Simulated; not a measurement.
Values are calculated unless marked as measured or tabulated.
The rubidium ion Rb3+, 34 electrons, occupied as [Ar] 3d10 4s2 4p2 4f2 (not the ground configuration). Code: a radial shooting solver on a logarithmic mesh with Libxc functionals. Model: scalar-relativistic Kohn-Sham, PBE, spin-polarised, spherical densities, finite nucleus; open shells are filled with parallel spins first (spin-orbit coupling, left out, can overturn this in heavy ions); Fermi nuclear charge, rms radius 4.2036 fm.

X-ray form factor f0, the Fourier transform of the density (f0(0) = 34):

| sin(theta)/lambda (1/angstrom) | f0 (electrons) |
|---|---|
| 0.05 | 33.311 |
| 0.1 | 31.716 |
| 0.15 | 29.947 |
| 0.2 | 28.271 |
| 0.25 | 26.661 |
| 0.3 | 25.090 |
| 0.4 | 22.134 |
| 0.5 | 19.511 |
| 0.6 | 17.178 |
| 0.8 | 13.217 |
| 1 | 10.247 |
| 1.25 | 7.884 |
| 1.5 | 6.568 |
| 2 | 5.187 |

The calculation behind this took 0.2 s of wall time on one thread (processor not recorded).
